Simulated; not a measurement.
The same β-hydride elimination along the group B, Al, Ga, In.

Gas-phase electronic energies from the program, PBE0-D4/def2-TZVP geometries. CBS: MP2 limit from def2 TZ/QZ plus the TZ coupled-cluster correction, frozen cores. This one scheme is used for every species. Elements past krypton have def2 core potentials. For Ga, In outer-core shells are correlated without core-valence functions, which leaves a few kJ/mol of doubt a bond. Scalar relativity is left out up to krypton. Each species was taken in one conformer, which may not be the lowest.

Task: Order these by ΔE at CCSD(T)/CBS, lowest first. (Best estimate.)
A. `C[O][Ga]([NH2])[NH2]` → `[NH2][GaH][NH2]` + `C=O`
B. `C[O][Al]([NH2])[NH2]` → `[NH2][AlH][NH2]` + `C=O`
C. `C[O][In]([NH2])[NH2]` → `[NH2][InH][NH2]` + `C=O`
D. `COB(N)N` → `NBN` + `C=O`

Result: C (+30.5 kcal/mol), A (+36.6 kcal/mol), D (+49.4 kcal/mol), B (+55.4 kcal/mol).

Largest T1 diagnostic: 0.015, for `C=O`.

Wall-clock times of runs on species here: PBE0-D4/def2-TZVP vibrational analysis (9 runs), 4 s to 8.5 min each. They ran on 2 to 4 threads of various AMD EPYC, Arm Neoverse and Intel Xeon processors (where recorded). Some shared hosts; development build.
